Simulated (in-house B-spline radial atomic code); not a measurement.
The outermost shell (largest non-relativistic mean radius) with and without relativity; Dirac values are averaged over j. Computed with a B-spline radial code for spherical atoms: non-relativistic Hartree-Fock and Dirac-Hartree-Fock, averages of the configuration (point nuclei without relativity, finite nuclei with it).

| ion | configuration | outermost shell | radius non-relativistic (bohr) | radius Dirac (bohr) | radius change (%) | level non-relativistic (eV) | level Dirac (eV) | spin-orbit splitting (eV) |
| --- | --- | --- | --- | --- | --- | --- | --- | --- |
| Ne+ | [He] 2s2 2p5 | 2p | 0.87588 | 0.87567 | -0.024809 | -43.718 | -43.703 | 0.1277 |
| S+ | [Ne] 3s2 3p3 | 3p | 1.9033 | 1.9028 | -0.029851 | -21.984 | -21.971 | 0.10086 |
| Sr+ | [Kr] 5s1 | 5s | 4.1152 | 4.0538 | -1.4926 | -10.310 | -10.466 | - |
| Ba+ | [Xe] 6s1 | 6s | 4.6929 | 4.539 | -3.2785 | -9.082 | -9.3925 | - |
| Pr+ | [Xe] 4f3 6s1 | 6s | 4.5007 | 4.3134 | -4.1616 | -9.466 | -9.8834 | - |
| Eu+ | [Xe] 4f7 6s1 | 6s | 4.3049 | 4.0876 | -5.047 | -9.889 | -10.422 | - |
| Ta+ | [Xe] 4f14 5d3 6s1 | 6s | 3.5421 | 3.229 | -8.8381 | -12.259 | -13.698 | - |
| Cm+ | [Rn] 5f7 7s2 | 7s | 4.1744 | 3.6475 | -12.622 | -10.486 | -12.093 | - |

Cost: 16 timed runs behind this took 0.03 to 2.5 s of wall time each (median 0.59 s), on one thread (processor not recorded).
